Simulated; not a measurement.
Reactions of AlH9Si3, SMILES `[AlH2][SiH2][SiH2][SiH3]`.

Calculated with an electronic-structure code (gas phase, PBE0-D4/def2-TZVP geometries, no zero-point term in ΔE). CBS: MP2 limit from def2 TZ/QZ plus the TZ coupled-cluster correction, frozen cores. This one scheme is used for every species. For Ge outer-core shells are correlated without core-valence functions, which leaves a few kJ/mol of doubt a bond. Scalar relativity is left out up to krypton. One conformer a species, not always the lowest. Close contacts that the SMILES don't draw, and that count in the energies: H···Al 2.01 Å in `[AlH2][SiH2][SiH2][SiH3]`.

Problem. Order these by ΔE at CCSD(T)/CBS, lowest first. (An estimate is asked.)
A. `[AlH2][SiH2][SiH2][SiH3]` + `CC(C)N` → `CC(C)[NH][AlH2]` + `[SiH3][SiH2][SiH3]`
B. `[AlH2][SiH2][SiH2][SiH3]` + `Cl[SiH]1CN1` → `[SiH3][Si]1(Cl)CN1` + `[AlH2][SiH2][SiH3]`
C. `[AlH2][SiH2][SiH2][SiH3]` + `O[SiH2]F` → `F[SiH2]O[SiH2][SiH3]` + `[AlH2][SiH3]`
D. `[AlH2][SiH2][SiH2][SiH3]` + `[SiH3]CBS` → `[AlH2][SiH2]C[SiH3]` + `[SiH3][SiH2]BS`
E. `[AlH2][SiH2][SiH2][SiH3]` + `[GeH3][SiH2][GeH3]` → `[SiH3][SiH2][SiH2][GeH2][SiH2][GeH3]` + `[AlH3]`

Solution. A (-18.2 kcal/mol), C (-15.8 kcal/mol), E (-2.3 kcal/mol), B (+2.6 kcal/mol), D (+9.3 kcal/mol).

Largest T1 diagnostic: 0.016, for `[SiH3][SiH2]BS`.

Wall times of runs on species here (4 to 20 atoms): PBE0-D4/def2-TZVP relaxation (16 runs), 1.1 to 56 s each on 2 to 6 threads, plus one NVIDIA H100 GPU for one of the runs; PBE0-D4/def2-TZVP vibrational analysis (11 runs), 6 s to 4.3 min each on 2 to 4 threads. They ran on various Arm Neoverse and Intel Xeon processors (where recorded). Some hosts and some GPUs were shared with other jobs. The program was a development build.
